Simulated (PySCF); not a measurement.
C2H8N, SMILES C[NH2+]C, charge +1. Heavy atoms are numbered as in [CH3:1][NH2+:2][CH3:3]. Hydrogens are named by the atom that carries them.

Coordinates come from a PBE0-D3(BJ)/def2-SVP optimisation. The isomer is the one that the SMILES or the coordinates give; other isomers of the formula were not compared.

Computed with CAM-B3LYP/def2-TZVPD in PySCF.

ESP charges are fitted to the potential on shells at 1.4 to 2.0 van der Waals radii. Atomic charges (e), one atom of each kind:

```csv
atom,IAO,ESP fit,meta-Löwdin
C1 (CH3),-0.32,-0.32,-0.23
N2 (NH2),-0.18,-0.13,-0.08
H on C1,0.19,0.18,0.16
H on N2,0.33,0.33,0.30
```
